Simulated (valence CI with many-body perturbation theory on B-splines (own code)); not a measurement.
Results of a calculation; reference values are marked as such.
Th83+: magnetic and hyperfine properties of the levels

Level of theory: relativistic CI+MBPT: five valence electrons over a frozen Dirac-Fock core [He], a basis of 11 s, 11 p, 10 d, 8 f, 5 g, 2 h functions for each j, with the one-electron correlation potential Σ1 (screened to all orders), the two-electron term Σ2, the three-electron term Σ3, Breit, model QED; selected single and double excitations, second order for the rest, scaled by the run's own slope (own B-spline code, finite nucleus).

The last digits are not significant, and no measured levels were compared; by estimate large intervals hold to a few tenths of a per cent, small ones and those within an open d or f shell to about a per cent. Among the levels kept, up to 7100 cm⁻¹ of a level comes from second order outside the variational space, and about a tenth of that is noise between levels of different J, which matters for small intervals.

A/g_I is the dipole constant over the nuclear g factor μ/I (μ in nuclear magnetons, uniformly magnetised nucleus), B/Q the quadrupole constant per barn. Both hold the static response of the core; the bare values leave it out. Large factors of s and p1/2 electrons are usually good to 5 to 10 %; those of open d and f shells near neutrality can be off by tens of per cent, and small factors of p3/2, d and f electrons come from cancelling terms and can be off by a factor of two or in sign, in half-filled shells by more. B is blank for J = 1/2, where it vanishes, and for nearly pure S terms. Energies count from the lowest level.

Levels are named by their leading jj configuration (3d3/2^4 stands for four electrons in 3d with j = 3/2), which in mixed levels can hold well under half, so a name can repeat and another be missing. Letters in brackets count levels of one name in rising energy.

| Level | E (eV) | g | A/g_I (MHz) | A/g_I bare | B/Q (MHz/b) | B/Q bare |
| --- | --- | --- | --- | --- | --- | --- |
| (2s^2 2p1/2^2 2p3/2) J=3/2 | 0 | 1.287 | 1570000 | 1610000 | 3210000 | 3210000 |
| (2s^2 2p1/2 2p3/2^2) J=3/2 | 3537 | 1.418 | -2310000 | -2260000 | 102000 | 102000 |
| (2s^2 2p1/2 2p3/2^2) J=5/2 | 3559 | 1.141 | 5490000 | 5500000 | -7270 | -7280 |
| (2s^2 2p1/2 2p3/2^2) J=1/2 | 3634 | 0.586 | 2.11e+07 | 2.10e+07 |  |  |
| (2s 2p1/2^2 2p3/2^2) J=5/2 | 4017 | 1.415 | 1.34e+07 | 1.34e+07 | 243000 | 243000 |
| (2s 2p1/2^2 2p3/2^2) J=1/2 | 4159 | 1.945 | 6.10e+07 | 6.04e+07 |  |  |
| (2s 2p1/2^2 2p3/2^2) J=3/2 | 4160 | 1.151 | -1.03e+07 | -1.02e+07 | -206000 | -206000 |
| (2s^2 2p3/2^3) J=3/2 | 7184 | 1.273 | 1610000 | 1640000 | -3320000 | -3330000 |
| (2s 2p1/2 2p3/2^3) J=3/2 [a] | 7595 | 1.577 | 1.35e+07 | 1.34e+07 | -2540000 | -2540000 |
| (2s 2p1/2 2p3/2^3) J=5/2 | 7639 | 1.264 | 1.74e+07 | 1.73e+07 | -3500000 | -3510000 |
| (2s 2p1/2 2p3/2^3) J=1/2 | 7734 | 1.314 | -2.48e+07 | -2.45e+07 |  |  |
| (2s 2p1/2 2p3/2^3) J=3/2 [b] | 7739 | 0.976 | 144000 | 235000 | -1170000 | -1170000 |
| (2p1/2^2 2p3/2^3) J=3/2 | 8268 | 1.280 | 1510000 | 1580000 | -3250000 | -3250000 |
| (2s 2p3/2^4) J=1/2 | 11303 | 1.888 | 6.15e+07 | 6.09e+07 |  |  |
| (2p1/2 2p3/2^4) J=1/2 | 11848 | 0.586 | 2.12e+07 | 2.11e+07 |  |  |
| (2s^2 2p1/2^2 3s) J=1/2 | 12946 | 1.974 | 1.76e+07 | 1.75e+07 |  |  |
| (2s^2 2p1/2^2 3p1/2) J=1/2 | 13092 | 0.632 | 6370000 | 6350000 |  |  |
| (2s^2 2p1/2^2 3p3/2) J=3/2 | 14152 | 1.312 | 475000 | 487000 | 1010000 | 1010000 |
| (2s^2 2p1/2^2 3d3/2) J=3/2 | 14264 | 0.775 | 274000 | 274000 | 183000 | 184000 |
| (2s^2 2p1/2^2 3d5/2) J=5/2 | 14526 | 1.179 | 95100 | 95100 | 183000 | 184000 |
| (2s^2 2p1/2 2p3/2 3s) J=3/2 [a] | 16512 | 1.636 | 2900000 | 2900000 | 2100000 | 2100000 |
| (2s^2 2p1/2 2p3/2 3s) J=1/2 | 16525 | 1.278 | -1.03e+07 | -1.02e+07 |  |  |
| (2s^2 2p1/2 2p3/2 3s) J=5/2 | 16530 | 1.282 | 8740000 | 8720000 | 3180000 | 3180000 |
| (2s^2 2p1/2 2p3/2 3s) J=3/2 [b] | 16540 | 0.925 | 5070000 | 5100000 | 1820000 | 1820000 |
| (2s^2 2p1/2 2p3/2 3p1/2) J=1/2 | 16654 | 1.719 | -6530000 | -6460000 |  |  |
| (2s^2 2p1/2 2p3/2 3p1/2) J=3/2 [a] | 16660 | 1.104 | 4010000 | 4030000 | 644000 | 645000 |
| (2s^2 2p1/2 2p3/2 3p1/2) J=5/2 | 16672 | 1.016 | 6490000 | 6490000 | 3160000 | 3170000 |
| (2s^2 2p1/2 2p3/2 3p1/2) J=3/2 [b] | 16736 | 1.280 | 2470000 | 2490000 | 3220000 | 3220000 |
| (2s 2p1/2^2 2p3/2 3s) J=5/2 | 16940 | 1.558 | 1.67e+07 | 1.66e+07 | 3230000 | 3240000 |
| (2s 2p1/2^2 2p3/2 3s) J=3/2 [a] | 16979 | 1.389 | 1.87e+07 | 1.85e+07 | 1730000 | 1730000 |
| (2s 2p1/2^2 2p3/2 3s) J=1/2 | 17067 | 0.818 | -2.37e+07 | -2.33e+07 |  |  |
| (2s 2p1/2^2 2p3/2 3s) J=3/2 [b] | 17081 | 1.358 | -5470000 | -5350000 | 2310000 | 2310000 |
| (2s 2p1/2^2 2p3/2 3p1/2) J=5/2 | 17097 | 1.293 | 1.45e+07 | 1.44e+07 | 3190000 | 3200000 |
| (2s 2p1/2^2 2p3/2 3p1/2) J=3/2 [a] | 17098 | 1.620 | 1.86e+07 | 1.85e+07 | 2230000 | 2240000 |
| (2s 2p1/2^2 2p3/2 3p1/2) J=1/2 | 17213 | 1.258 | -1.99e+07 | -1.96e+07 |  |  |
| (2s 2p1/2^2 2p3/2 3p1/2) J=3/2 [b] | 17213 | 0.949 | -6920000 | -6780000 | 1770000 | 1780000 |
| (2s^2 2p1/2 2p3/2 3p3/2) J=5/2 [a] | 17703 | 1.394 | -1750000 | -1720000 | 3480000 | 3480000 |
| (2s^2 2p1/2 2p3/2 3p3/2) J=1/2 [a] | 17708 | 1.544 | -5720000 | -5670000 |  |  |
| (2s^2 2p1/2 2p3/2 3p3/2) J=3/2 [a] | 17713 | 1.086 | 7060000 | 7050000 | -2010000 | -2010000 |
| (2s^2 2p1/2 2p3/2 3p3/2) J=7/2 | 17718 | 1.196 | 3920000 | 3930000 | 4220000 | 4220000 |

Task: Take the isotope of mass number 229, with I = 5/2, μ = 0.46 μN and Q = 3.11 b. What is the hyperfine structure of (2s 2p1/2^2 2p3/2^2) J=5/2?

Result: From the table A = 2470000 MHz, B = 755000 MHz. Shifts from the centre of gravity in MHz: F = 0: -2.11e+07, F = 1: -1.88e+07, F = 2: -1.41e+07, F = 3: -7010000, F = 4: 2820000, F = 5: 1.56e+07.

The calculation behind this took 2.5 min of wall time on one thread of Arm Neoverse V2. The host was shared with other jobs.
